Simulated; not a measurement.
Species: Ts I. Configuration: [Rn] 5f14 6d(3/2: 4, 5/2: 6) 7s2 7p5 (a chosen configuration; the ground configuration is not known).

Calculated with a radial shooting solver on a logarithmic mesh with Libxc functionals: Dirac Kohn-Sham, PBEsol, spin-unpolarised, spherical densities, point nucleus; open shells fill j = l - 1/2 first.

Energy parts (eV):
| part | energy |
|---|---|
| total | -1464719.88 |
| kinetic | 2314069.05 |
| electron-nucleus | -4268056.20 |
| Hartree | 510085.14 |
| exchange-correlation | -20817.87 |

Orbitals (lengths in bohr, moments of r in powers of bohr):
orbital  occ.  eigenvalue (eV)   <1/r>       <r>
1s1/2       2        -219062.6   222.4  0.008829
2s1/2       2        -45602.18   60.58   0.03631
2p1/2       2        -44159.04   59.90   0.02788
2p3/2       4        -29984.05   30.31   0.04239
3s1/2       2        -12339.57   20.57   0.09747
3p1/2       2        -11718.63   20.30   0.09005
3p3/2       4        -8257.883   12.43    0.1160
3d3/2       4        -7437.596   12.32   0.09855
3d5/2       6        -6890.613   11.32    0.1053
4s1/2       2        -3612.822   8.578    0.2097
4p1/2       2        -3322.196   8.397    0.2056
4p3/2       4        -2320.908   5.742    0.2523
4d3/2       4        -1917.735   5.575    0.2432
4d5/2       6        -1766.948   5.215    0.2550
4f5/2       6        -1239.698   5.008    0.2338
4f7/2       8        -1194.687   4.875    0.2393
5s1/2       2        -988.7596   3.936    0.4119
5p1/2       2        -859.4321   3.794    0.4182
5p3/2       4        -562.8064   2.773    0.5074
5d3/2       4        -389.1352   2.576    0.5310
5d5/2       6        -349.2573   2.426    0.5559
5f5/2       6        -141.3185   2.091    0.6205
5f7/2       8        -132.1870   2.036    0.6350
6s1/2       2        -206.3010   1.783    0.8184
6p1/2       2        -157.4836   1.659    0.8655
6p3/2       4         -88.1163   1.229     1.082
6d3/2       4         -33.3381  0.9974     1.312
6d5/2       6         -27.1153  0.9277     1.400
7s1/2       2         -24.1580  0.7069     1.871
7p1/2       2         -12.2432  0.5899     2.212
7p3/2       3          -4.5558  0.3965     3.179

The highest occupied level is 7p3/2 at -4.556 eV. The density falls to 0.001 e/bohr^3 at r = 4.88 bohr.

The run behind this took 0.27 s of wall time on one thread (processor not recorded).
